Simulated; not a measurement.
Species: Og. Configuration: [Rn] 5f14 6d10 7s2 7p5 7d1 (a chosen configuration; the ground configuration is not known). All-electron calculation, Dirac Kohn-Sham, HCTH/407, spin-unpolarised, spherical densities, point nucleus; open shells fill j = l - 1/2 first. Program: a radial shooting solver on a logarithmic mesh with Libxc functionals.

Unscreened Slater integrals over Kohn-Sham orbitals (cm^-1). Large and small components are both included. Empty in this configuration: 7d5/2.

| integral | value |
|---|---|
| F0(7d3/2,7d3/2) | 26415 |
| F2(7d3/2,7d3/2) | 12358 |
| F0(7d3/2,7p3/2) | 35591 |
| F2(7d3/2,7p3/2) | 11422 |
| G1(7d3/2,7p3/2) | 10037 |
| G3(7d3/2,7p3/2) | 6077.8 |
| F0(7d3/2,7p1/2) | 36503 |
| G1(7d3/2,7p1/2) | 3615.3 |
| F0(7d3/2,7s1/2) | 36731 |
| G2(7d3/2,7s1/2) | 1468.0 |
| F0(7d3/2,7d5/2) | 24675 |
| F2(7d3/2,7d5/2) | 11459 |
| G2(7d3/2,7d5/2) | 11399 |
| G4(7d3/2,7d5/2) | 7123.2 |
| F0(7p3/2,7p3/2) | 70380 |
| F2(7p3/2,7p3/2) | 38238 |
| F0(7p3/2,7p1/2) | 79839 |
| G2(7p3/2,7p1/2) | 33291 |
| F0(7p3/2,7s1/2) | 82759 |
| G1(7p3/2,7s1/2) | 32124 |
| F0(7p3/2,7d5/2) | 31614 |
| F2(7p3/2,7d5/2) | 8758.2 |
| G1(7p3/2,7d5/2) | 6646.8 |
| G3(7p3/2,7d5/2) | 4054.2 |
| F0(7p1/2,7p1/2) | 97034 |
| F0(7p1/2,7s1/2) | 103400 |
| G1(7p1/2,7s1/2) | 70078 |
| F0(7p1/2,7d5/2) | 32195 |
| G3(7p1/2,7d5/2) | 1375.8 |
| F0(7s1/2,7s1/2) | 111620 |
| F0(7s1/2,7d5/2) | 32342 |
| G2(7s1/2,7d5/2) | 762.55 |
| F0(7d5/2,7d5/2) | 23247 |
| F2(7d5/2,7d5/2) | 10904 |
| F4(7d5/2,7d5/2) | 6814.6 |

The calculation behind this needed 0.32 s of wall time on one thread (processor not recorded).
